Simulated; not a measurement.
Saddle point of CH5AlO2, singlet (CH₅AlO₂ ([CH3][Al]([OH])[OH]) → AlHO₂ ([O][Al][OH]) + CH₄; bonds formed: C2–H4; bonds broken: Al1–C2, O3–H4), PBE0-D4/def2-TZVP structure:

| atom | x (Å) | y (Å) | z (Å) |
| --- | --- | --- | --- |
| Al1 | -0.8622 | 0.2342 | -0.4808 |
| C2 | 1.0669 | -0.3921 | 0.2524 |
| O3 | -0.5200 | -0.3498 | -1.9575 |
| H4 | 0.5826 | -0.5316 | -0.9347 |
| O5 | -1.6987 | 0.9693 | 0.7759 |
| H6 | 1.9910 | -0.8715 | -0.0761 |
| H7 | 0.6731 | -0.9982 | 1.0735 |
| H8 | 1.3451 | 0.6007 | 0.6189 |
| H9 | -2.5781 | 1.3393 | 0.7285 |

Energies are electronic, without zero-point energy. Barriers and step energies count from the start structure reached by relaxing down the imaginary mode; all methods use the PBE0-D4 structures, on which another method's saddle can fall below an end. Computed with an electronic-structure code (basis: def2-TZVPP, with def2-QZVPP for the basis limit); correlated methods freeze the cores. B3LYP uses VWN-RPA correlation. Extrapolation: Hartree–Fock as exp(−7.88 √X), correlation as X^−2.97.

```tsv
method	barrier (eV)	step energy (eV)
SPW92	2.504	2.373
PBE-D4	2.628	2.247
BLYP-D4	2.719	2.165
r2SCAN-D4	2.803	2.436
B97M-V	2.985	2.497
PBE0-D4	?	2.544
B3LYP-D4	?	2.425
r2SCAN0-D4	3.029	2.645
BHLYP-D4	3.295	2.725
CAM-B3LYP-D4	3.056	2.564
wB97X-V	?	2.593
wB97M-V	3.037	2.555
B2PLYP	2.948	2.398
PBE-QIDH	3.043	2.602
RPA on PBE	2.975	2.374
HF	3.799	3.018
MP2	2.911	2.392
CCSD	3.199	2.625
CCSD(T)	3.046	2.500
```

(1) Fill in the withheld barriers. (To be estimated.)

T1 diagnostic: at most 0.022. The start structure is not quite a true minimum (one mode of 32i cm⁻¹).

Results:

(1) Computed: wB97X-V 3.068; B3LYP-D4 2.960; PBE0-D4 2.933 eV. Each is the energy of the saddle less that of the start structure, by the same method.

For comparison, the barrier by CCSD(T) at an estimated basis limit (MP2 extrapolated from triple and quadruple zeta, plus CCSD(T) − MP2 in triple zeta) is 3.034 eV.

Labels in which every atom is bracketed show which atoms are joined, not bond orders.

For scale, one of the runs: CCSD(T)/def2-TZVPP, 205 basis functions, launched by `dft run in.yaml --threads 4 --pin off --events-out ev --progress --plain --max-ram 9574MiB`. Hardware: 4 CPU threads of an Arm Neoverse V2, shared host. Wall time 42 s; peak host memory 2.7 GiB.
